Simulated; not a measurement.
The numbers below are computed, except where a source is named.
Rn IV, configuration [Hg] 6p3 (the NIST ground configuration). Level of theory: Dirac Kohn-Sham, BLYP, spin-unpolarised, spherical densities, point nucleus; open shells fill j = l - 1/2 first (a radial shooting solver on a logarithmic mesh with Libxc functionals).

X-ray form factor f0, the Fourier transform of the density (f0(0) = 83):

| sin(theta)/lambda (1/angstrom) | f0 (electrons) |
|---|---|
| 0.05 | 82.136 |
| 0.1 | 79.743 |
| 0.15 | 76.310 |
| 0.2 | 72.385 |
| 0.25 | 68.385 |
| 0.3 | 64.543 |
| 0.4 | 57.622 |
| 0.5 | 51.689 |
| 0.6 | 46.611 |
| 0.8 | 38.535 |
| 1 | 32.384 |
| 1.25 | 26.325 |
| 1.5 | 21.703 |
| 2 | 16.167 |

The calculation behind this took 0.18 s of wall time on one thread (processor not recorded).
